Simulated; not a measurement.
One start relaxed at several levels (unnamed code in def2-TZVP with def2 ECPs; the program runs unrestricted): RhN, multiplicity 5.

```xyz
2

Rh     0.0065    -0.0072    -1.0953
N     -0.0065     0.0072     1.0953
```
Charge 0, spin multiplicity 5.

Bonds are judged by distance (1.2 times the sum of covalent radii, 1.32 for bridging hydrogen, 1.5 where pieces are held stiffly; atoms across a flat four-ring of two O, N, S or halogen bridges, and doubly bridged s-block atoms, are not joined).

The multiplicity alone is fixed; the levels may sit in different spatial states. CCSD(T) was run as well and is left out as doubtful (T1 = 0.065).

```csv
level,first stationary point,lowering from it (kcal/mol),final structure,point group,N–Rh bonds (Å),lowest mode (cm⁻¹),"rough cost (core-s, shared machine)"
PBE,minimum,0.0,same bonds,C∞v,1.746,788,30
r2SCAN,minimum,0.0,same bonds,C∞v,1.735,793,70
B3LYP (VWN5),minimum,0.0,same bonds,C∞v,1.765,729,30
PBE0,minimum,0.0,same bonds,C∞v,1.748,742,30
```

Spin–orbit coupling is left out, which matters for heavy atoms.
PBE: At this level the state lies 18.6 kcal/mol above the end found at multiplicity 3.
PBE, r2SCAN: At the end point <S²> = 6.01.
r2SCAN: At this level the state lies 9.00 kcal/mol above the end found at multiplicity 3.
B3LYP (VWN5): At this level the state lies 11.0 kcal/mol above the end found at multiplicity 3.
B3LYP (VWN5), PBE0: At the end point <S²> = 6.02.
PBE0: At this level the state lies 8.78 kcal/mol above the end found at multiplicity 3.
